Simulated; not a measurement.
Basis sets compared for Ag(pzH)(OH) (C₃H₅AgN₂O). Total charge 0; singlet. Geometry r2SCAN-D4/def2-SVP. The program on 4 threads of Arm Neoverse V2 on a shared host; times are rough, and most runs start from earlier orbitals.

```xyz
12

Ag   -1.918    1.188    0.031
C     0.136   -1.030   -0.789
C     1.461   -1.432   -0.535
C     1.953   -0.492    0.359
N    -0.161    0.077   -0.098
N     0.951    0.385    0.590
O    -3.519    2.331    0.086
H    -0.618   -1.481   -1.433
H     1.989   -2.288   -0.948
H     2.924   -0.384    0.840
H     0.947    1.202    1.193
H    -4.144    1.925    0.703
```

In the def2 sets Ag takes a core potential; there is no spin–orbit coupling. No other spin state of charge 0 was run. Another isomer (singlet) lies 0.24 eV lower at PBE0-D4/def2-TZVP; other spin states weren't run for this one.

Binding counts from free atoms (Ag doublet, C triplet, N quartet, O triplet, H doublet) in the same basis, without a counterpoise term.

```
           level  functions  energy (Eh)  HOMO (eV)  LUMO (eV)  binding per atom (eV)  wall time
 PBE-D4/def2-SVP        140    -448.4597      -4.21      -1.76                   4.35      1.5 s
PBE0-D4/def2-SVP        140    -448.4407      -5.60      -0.86                   4.18      1.9 s
```

(1) Estimate the rows for PBE-D4/def2-TZVP (with forces), PBE0-D4/def2-TZVP.

Results:

(1) 
| level | functions | energy (Eh) | HOMO (eV) | LUMO (eV) | binding per atom (eV) | wall time |
| --- | --- | --- | --- | --- | --- | --- |
| PBE-D4/def2-TZVP (with forces) | 256 | -448.8395 | -4.48 | -1.89 | 4.30 | 2.9 s |
| PBE0-D4/def2-TZVP | 256 | -448.8164 | -5.86 | -0.97 | 4.13 | 3.7 s |
